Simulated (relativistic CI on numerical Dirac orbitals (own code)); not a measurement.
Cn85+: q coefficients and field-shift factors

Computed by Dirac-Coulomb-Breit CI, orbitals from a KLI potential per configuration, derivatives by finite differences, unscaled Slater integrals, QED left out (own radial code, finite nucleus).

Configuration list (outside the closed core [Ne]): 3s2.3p6.3d9, 3s2.3p5.3d10, 3s.3p6.3d10, 3s2.3p6.3d8.4s, 3s2.3p6.3d8.4p, 3s2.3p6.3d8.4d, 3s2.3p4.3d10.4s, 3s2.3p5.3d9.4s. Levels of other configurations are missing.

With x = (α/α₀)² − 1 an excitation energy changes as ω = ω₀ + qx; K = 2q/ω₀ is the relative enhancement. Terms are leading LS components, so labels can repeat. The field-shift factor is F = δν/δ⟨r²⟩ for the transition from the lowest level.

Lowest level 3s2.3p6.3d9 2D_5/2.

| Level | ω₀ (cm⁻¹) | q (cm⁻¹) | K | F (GHz/fm²) |
| --- | --- | --- | --- | --- |
| 3s2.3p6.3d9 2D_3/2 | 3837721 | 4.016e+06 | 2.09 | 1100 |
| 3s2.3p5.3d10 2P°_3/2 | 9360896 | 4.625e+06 | 0.988 | 2120 |
| 3s2.3p5.3d10 2P°_1/2 | 31527917 | 4.432e+07 | 2.81 | -72200 |
| 3s2.3p6.3d8.4s 4F_9/2 | 32277237 | -1.727e+07 | -1.07 | 126000 |
| 3s2.3p6.3d8.4s 2F_7/2 | 32328524 | -1.723e+07 | -1.07 | 125000 |
| 3s2.3p6.3d8.4s 2D_5/2 | 32423935 | -1.723e+07 | -1.06 | 126000 |
| 3s2.3p6.3d8.4s 2D_3/2 | 32451657 | -1.722e+07 | -1.06 | 126000 |
| 3s2.3p6.3d8.4s 2S_1/2 | 32738324 | -1.717e+07 | -1.05 | 126000 |
| 3s2.3p6.3d8.4p 4D°_7/2 | 33946189 | -1.698e+07 | -1 | 31600 |
| 3s2.3p6.3d8.4p 2G°_9/2 | 33963878 | -1.698e+07 | -1 | 31400 |
| 3s2.3p6.3d8.4p 2P°_3/2 | 34089437 | -1.695e+07 | -0.995 | 31500 |
| 3s2.3p6.3d8.4p 2F°_5/2 | 34099200 | -1.696e+07 | -0.995 | 31500 |
| 3s2.3p6.3d8.4p 2P°_1/2 | 34410255 | -1.691e+07 | -0.983 | 31500 |
| 3s.3p6.3d10 2S_1/2 | 35473459 | 4.475e+07 | 2.52 | -335000 |
| 3s2.3p6.3d8.4s 4F_7/2 | 36118793 | -1.321e+07 | -0.732 | 127000 |
| 3s2.3p6.3d8.4s 4F_5/2 | 36136411 | -1.32e+07 | -0.73 | 127000 |
| 3s2.3p6.3d8.4s 4P_5/2 | 36258150 | -1.32e+07 | -0.728 | 127000 |
| 3s2.3p6.3d8.4s 4P_3/2 | 36274104 | -1.319e+07 | -0.727 | 127000 |
| 3s2.3p6.3d8.4s 2G_9/2 | 36301189 | -1.324e+07 | -0.729 | 127000 |
| 3s2.3p6.3d8.4s 2G_7/2 | 36319509 | -1.322e+07 | -0.728 | 127000 |
| 3s2.3p6.3d8.4s 4P_3/2 | 36346133 | -1.317e+07 | -0.725 | 127000 |
| 3s2.3p6.3d8.4s 2P_1/2 | 36379057 | -1.315e+07 | -0.723 | 127000 |
| 3s2.3p6.3d8.4p 4G°_7/2 | 37781650 | -1.294e+07 | -0.685 | 32600 |

At this charge energies of transitions that change n are usually good to better than 1 %, and those within a shell (Δn = 0) to a few per cent.
